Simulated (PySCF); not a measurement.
C4H16AlNSi.
Numbering: `[CH3:1][N+:2]([CH3:3])([CH3:4])[AlH2-:5][CH2:6][SiH3:7]` (hydrogens: H8, H9, H10 on C1; H11, H12, H13 on C3; H14, H15, H16 on C4; H17, H18 on Al5; H19, H20 on C6; H21, H22, H23 on Si7)

Cartesian coordinates in Å at the PBE0-D3(BJ)/def2-SVP level; atoms count from 1:
```
atom  x, y, z in Å
C1    -2.338   -0.743   -0.448
N2    -1.086   -0.106   -0.021
C3    -1.125    1.335   -0.299
C4    -0.866   -0.350    1.410
Al5    0.435   -0.978   -1.145
C6     2.089    0.095   -0.884
Si7    2.748    0.494    0.808
H8    -3.193   -0.343    0.124
H9    -2.494   -0.563   -1.520
H10   -2.268   -1.828   -0.285
H11   -0.193    1.802    0.046
H12   -1.222    1.495   -1.382
H13   -1.978    1.811    0.215
H14   -1.703    0.054    2.007
H15   -0.779   -1.431    1.587
H16    0.063    0.135    1.735
H17    0.418   -2.447   -0.489
H18   -0.225   -0.809   -2.605
H19    2.023    1.030   -1.470
H20    2.862   -0.515   -1.392
H21    2.740   -0.701    1.714
H22    1.894    1.535    1.482
H23    4.143    1.045    0.811
```

The closed-shell ground state was solved at several levels (PySCF, density fitting, gas phase, non-relativistic).

| level | basis functions | HOMO (eV) | LUMO (eV) | gap (eV) | dipole (D) |
| --- | --- | --- | --- | --- | --- |
| PBE0/pcSseg-1 | 213 | -7.23 | 0.60 | 7.83 | 4.77 |
| B3LYP/def2-SVPD | 276 | -7.00 | -0.06 | 6.94 | 4.60 |

Estimate the row for KT2/pcSseg-1, a basis of 213 functions; the other rows only guide the guess.

HOMO -6.09 eV, LUMO -0.43 eV, gap 5.66 eV, dipole 4.63 D.

Over all these levels, which gives the widest orbital gap and which the narrowest?

PBE0/pcSseg-1 (global hybrid, 25 % exact exchange) has the widest, 7.83 eV, and KT2/pcSseg-1 (GGA) the narrowest, 5.66 eV. The two share the basis. From the narrowest to the widest the HOMO moves by -1.14 eV and the LUMO by +1.03 eV.

How far do the dipole and the HOMO energy spread over the levels?

The dipole runs from 4.60 to 4.77 D (mean 4.67 D) and the HOMO from -7.23 to -6.09 eV.

One conformer stands for the species.

Wall-clock times with 23 atoms in the input: KT2/pcSseg-1 NMR shielding, 1.7 min; PBE0/pcSseg-1 NMR shielding, 1.7 min; TDDFT B3LYP/def2-SVPD, 11 min. They ran on one thread of Arm Neoverse N1. Each time covers all that its run computed. The hosts were shared, so the times are rough.
